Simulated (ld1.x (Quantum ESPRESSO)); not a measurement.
**polonium, TM: configuration errors across variants**

Po, norm-conserving Troullier–Martins (Kleinman–Bylander form), made with ld1.x (Quantum ESPRESSO) 7.5 (PBE, scalar-relativistic). Core [Xe] 4f14, reference 5d10 6s1 6p5. Waves: 6s (bound): rc 1.45 bohr; 6p (bound): rc 2.15 bohr; 5d (bound): rc 1.80 bohr. Local part: all-electron potential smoothed inside 1.35 bohr (lloc = -2). Core correction: Bessel-smoothed model core, default radius (core density twice the valence density).

All-electron excitation energies from the reference (eV): (1) 5d10 6s2 6p4 -11.456; (2) 5d10 6s2 6p3 -2.247; (3) 5d10 6s2 6p2 14.748; (4) 5d10 6s2 6p3.5 -7.770; (5) 5d9 6s2 6p5 17.896; (6) 5d10 6s2 6p1 40.257; (7) 5d10 6s0 6p6 11.775.

The default core radius of the base comes out at 0.81 bohr.

2 further variants failed, have other tests or too few solved ones, and are left out.

A true bound ghost makes a file unfit for plane-wave use even where its test errors are small: the radial tests pick states by their node count and pass the ghost by.

Errors AE − PS in meV (a dash: test not solved or not reliable):

```tsv
change	(1)	(2)	(3)	(4)	(5)	(6)	(7)	bound ghosts
base	-1.1	-22	-22	-13	+78	-8.4	+7.2	s
core correction Bessel-smoothed model core inside 0.78 bohr	-1.1	-22	-23	-13	+78	-8.4	+7.1	s
wave 6s (bound): rc 1.45 bohr becomes 6s (bound): rc 1.20 bohr	-120	-159	-183	-140	+36	-197	-69	s
wave 6p (bound): rc 2.15 bohr becomes 6p (bound): rc 2.08 bohr	-0.2	-22	-21	-13	+88	-5.2	+8.2	s
```

(1) Give the same row for: wave 5d (bound): rc 1.80 bohr becomes 5d (bound): rc 2.24 bohr.

Results:

(1) -2.1, -23, -24, -14, +122, -9.4, +6.4; bound ghosts: s.

Cost: 5 timed runs behind this took 2.2 to 2.4 s of wall time each (median 2.2 s), on one thread (processor not recorded).
